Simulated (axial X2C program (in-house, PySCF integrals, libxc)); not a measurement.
**PaSi: from the spin-free to the two-component result**

All values were computed with an in-house relativistic program for diatomic molecules. Spin-free means the one-electron spin-free X2C Hamiltonian; two-component (2c) means X2C with spin–orbit coupling and atomic mean-field two-electron Coulomb and Gaunt terms, so the difference of the two also holds small scalar two-electron terms. Basis: Pa dyall-cv3z [15s17p11d9f4g], Si dyall-v3z [8s7p2d1f] (cores contracted in-house); Gaussian nuclei, density fitting, unrestricted open shells. Masses: Pa 231.036 u, Si 27.977 u.

Spin-free state: M_S = 5/2, Λ = 3 (beyond evenly filled blocks: 2 × σα, π+α, π-α, φ+α); fragments Pa + Si.

```tsv
level	Re (Å)	ωe (cm⁻¹)	De (eV)	μ (D)
HF	2.926	244.7	1.638	-1.98
```

Dipoles are positive if Si is the positive end.

Two-component determinant lowest at the distance of the search:

Ω = 5/2 (⟨Sz⟩ = -2.38, ⟨Lz⟩ = 4.88 at HF); fragments Pa + Si.

```
level  Re (Å)  ωe (cm⁻¹)  μ (D)
   HF   2.866      255.9  -0.63
```

(1) From the two tables, how do the constants change at the HF level (2c against spin-free)?

The state is a single determinant with fixed occupations, the lowest that a limited PBE0 search found. Dissociation energies refer to the lowest single-determinant-based atoms at the same level and basis. De is not given where an atomic determinant may have missed its ground term or J level, or where the truncated virtual space spoils (T). PBE0 can misorder states that lie within some tenths of an eV, so this need not be the ground state of the molecule. The nearest other spin-free determinant of the search, M_S = 5/2, Λ = 4, lies 0.03 eV up at the distance of the search. With several unpaired electrons one determinant need not be a pure state. A state of lower Ω lies just above, and one determinant can place such states too high, so the state shown need not be the lowest. The search has Ω = 3/2 only 0.08 eV up. The determinant is spin-polarised beyond a pure state at some levels (its spin-free form has ⟨S²⟩ too high), which makes Re and μ there less reliable. The stretched end of a curve changes character and is left out.

Answers

(1) At the HF level Re decreases by 0.060 Å and ωe increases by 11.2 cm⁻¹. The two determinants differ in configuration, so these shifts compare two states and are not the spin–orbit effect on one state.

Of two timed runs behind this (inputs of 2 atoms), the shorter took 7.7 s of wall time and the longer 30 s, on 2 threads (processor not recorded).
